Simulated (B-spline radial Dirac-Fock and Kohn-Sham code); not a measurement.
## Binding energies of Sg³⁺ at several levels of theory

System: Sg³⁺ in the configuration [Rn] 5f14 6d3 (predicted ground configuration).

The density-functional columns are spherical, spin-unpolarised Dirac-Kohn-Sham results without Breit or QED terms: −ε is minus the orbital energy of the initial state and ΔSCF the difference of two total energies. The reference in the last column comes from relaxed Dirac-Fock hole states (ΔSCF) with Breit and QED corrections and a finite nucleus. All numbers are from a radial atomic solver, in eV; a selection of levels is shown. The Kohn-Sham columns are given as differences from the reference. For the 1s level of heavy atoms much of the gap between ΔSCF and the reference is the Breit and QED part, -1228.7 eV here; for other levels the error of the functional can be larger.

```
     level  LDA −ε − DF  LDA ΔSCF − DF  PBE −ε − DF  PBE ΔSCF − DF  Dirac-Fock
    K (1s)       +255.5        +1249.8       +372.0        +1371.0    164772.2
   L1 (2s)       -176.5          +19.1       -155.3          +39.9     32854.6
L2 (2p1/2)        -65.5         +199.0        -53.8         +210.6     31822.4
L3 (2p3/2)       -158.6          +22.5       -155.5          +25.4     23953.2
   M1 (3s)       -133.7          -75.4       -128.0          -69.9      8764.1
M2 (3p1/2)        -99.8          -35.3        -97.1          -32.6      8287.7
M3 (3p3/2)       -108.3          -57.2       -107.7          -56.8      6395.8
M4 (3d3/2)        -81.6          -19.0        -81.8          -19.3      5671.6
M5 (3d5/2)        -86.7          -28.1        -87.0          -28.5      5330.0
   N1 (4s)        -81.9          -57.0        -79.6          -54.7      2481.1
N2 (4p1/2)        -68.2          -42.8        -67.2          -41.8      2255.5
N3 (4p3/2)        -66.8          -45.0        -66.1          -44.4      1724.7
N4 (4d3/2)        -50.3          -28.0        -50.4          -28.0      1375.2
N5 (4d5/2)        -50.0          -28.5        -50.1          -28.6      1284.6
N6 (4f5/2)        -27.9           -4.5        -28.4           -5.1       823.6
N7 (4f7/2)        -28.5           -5.6        -29.0           -6.2       798.3
   O1 (5s)        -34.8          -21.9        -35.1          -22.2       637.9
O2 (5p1/2)        -28.4          -15.7        -29.1          -16.4       540.0
O3 (5p3/2)        -31.5          -20.0        -31.3          -19.8       397.9
O4 (5d3/2)        -21.3          -10.3        -21.4          -10.4       253.9
O5 (5d5/2)        -21.3          -10.6        -21.3          -10.6       232.9
O6 (5f5/2)         -7.0           +2.4         -7.2           +2.2       66.38
O7 (5f7/2)         -7.1           +2.2         -7.3           +2.0       62.77
   P1 (6s)        -12.0           -3.8        -12.4           -4.2       130.1
P2 (6p1/2)         -7.8           +0.1         -8.3           -0.4       96.11
P3 (6p3/2)         -6.6           +0.3         -7.0           -0.1       69.46
 P4,5 (6d)         -3.8           +1.7         -4.2           +1.3       33.22
```

Values without a named source are computed, but for edge energies of neutral atoms, which are taken from tables.
